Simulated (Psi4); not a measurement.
Input for Psi4:
```
memory 2 GB

molecule mol {
0 1
  B     0.000000    0.000000   -0.000000
  H    -1.135864   -0.056950   -0.250068
  H     0.422067   -0.569597    0.923787
  H     0.713797    0.626546   -0.673719
}

set basis def2-svp
set reference rhf

energy('omp2')
print_variables()
```

Give the nuclear repulsion energy at the level OMP2/def2-SVP (Psi4).

7.6037 Eh

Estimate the total energy that OMP2/def2-SVP returns for this input.

-26.4633 Eh

Predict the MP2 correlation energy from OMP2/def2-SVP.

-0.0943 Eh
